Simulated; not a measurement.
Reactions of `O=CS[SiH2]O`.

Program: an electronic-structure code. Geometries: PBE0-D4/def2-TZVP. ΔE: electronic, gas phase. CBS: MP2 limit from def2 TZ/QZ plus the TZ coupled-cluster correction, frozen cores. This one scheme is used for every species. DFT in def2-TZVPP. For Ge outer-core shells are correlated without core-valence functions, which leaves a few kJ/mol of doubt a bond. Scalar relativity is left out up to krypton. One conformer a species, not always the lowest.

| reaction | CCSD(T)/CBS(def2) (eV) |
| --- | --- |
| `O=CS[SiH2]O` + `C[S][GeH]` → `O=CS[SiH3]` + `C[S][Ge][OH]` | 0.26 |
| `O=CS[SiH2]O` → `O[SiH]1OCS1` | -1.02 |
| `O=CS[SiH2]O` + `CBS` → `CB[SiH2]O` + `O=CSS` | 2.48 |
| `O=CS[SiH2]O` + `C#CCC[SiH3]` → `O[SiH2]CC[SiH3]` + `C#CSC=O` | ? |
| `O=CS[SiH2]O` + H₂ → `O=CS[SiH3]` + H₂O | 0.84 |
| `O=CS[SiH2]O` → `O[SiH2]OC=S` | -0.01 |
| `O=CS[SiH2]O` + `BOCO` → `OCO[SiH2]O` + `BSC=O` | 0.13 |
| `O=CS[SiH2]O` + `NBN` → `NBNC=O` + `O[SiH2]S` | ? |
| `O=CS[SiH2]O` → `O[Si]1(S)CO1` | ? |
| `O=CS[SiH2]O` + `CO[SiH](C)O` → `C[SiH](O)O[SiH2]O` + `CSC=O` | -1.25 |

Q: Fill in the missing values. (Best estimate.)

A: The calculation gave: `O=CS[SiH2]O` + `C#CCC[SiH3]` → `O[SiH2]CC[SiH3]` + `C#CSC=O`: +1.08 eV; `O=CS[SiH2]O` + `NBN` → `NBNC=O` + `O[SiH2]S`: -0.17 eV; `O=CS[SiH2]O` → `O[Si]1(S)CO1`: -0.20 eV.

Largest T1 diagnostic: 0.018, for `BSC=O`.

Wall times of runs on species here: PBE0-D4/def2-TZVP vibrational analysis (17 runs), 0.15 s to 4.6 min each. They ran on 2 to 4 threads of various AMD EPYC, Arm Neoverse and Intel Xeon processors (where recorded), plus one NVIDIA H100 GPU for one of the runs. Some shared hosts and GPUs; development build.
